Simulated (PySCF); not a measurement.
**[Tl(NC)2]+ at several levels of theory**

Computed with PySCF 2.14.0 (density fitting, no spin-orbit coupling) at the geometry relaxed with PBE0:

```xyz
5
[Tl(NC)2]+ (singlet)
Tl    0.0000    0.0000    0.6674
N     1.9779    0.0000    0.6675
C     3.1723    0.0000    0.6681
N    -1.9779    0.0000    0.6675
C    -3.1723    0.0000    0.6681
```

| level | basis | state | HOMO (eV) | gap (eV) | charge on Tl1 (e) | dipole about the centre of mass (D) | largest force component (eV/Å) |
| --- | --- | --- | --- | --- | --- | --- | --- |
| PBE0 | Tl def2-SVP with ECP60, N def2-SVP, C def2-SVP | singlet | -14.08 | 4.54 | 1.25 | 0.00 | 0.02 |
| PBE0 | Tl def2-TZVP with ECP60, N def2-TZVP, C def2-TZVP | singlet | -14.19 | 4.78 | 1.20 | 0.00 | 0.82 |

Charges are Mulliken's, which hang on the basis. The relaxation used the grid (50, 194), these runs (75, 302) or, all-electron (x2c bases, spin-free X2C Hamiltonian), (99, 590).

Q: A further run in the first row's basis gives HOMO (eV) -16.52, gap (eV) 9.16, charge on Tl1 (e) 1.29, dipole about the centre of mass (D) 0.00, largest force component (eV/Å) 0.31. Which level was it?
A. wB97X
B. B3LYP

A: A. The others give HOMO -13.84 eV (B3LYP).

In the first row's basis the gap widens with exact exchange: 4.0 to 4.5 eV for B3LYP, PBE0 (a fixed share); 9.2 eV for wB97X (rising or full at long range).

Run times: 4 timed runs behind this (inputs of 5 atoms) took 7 to 20 s of wall time each, on 2 threads of Intel Xeon Platinum 8259CL (Skylake/Cascade Lake). The hosts were shared, so the times are rough.
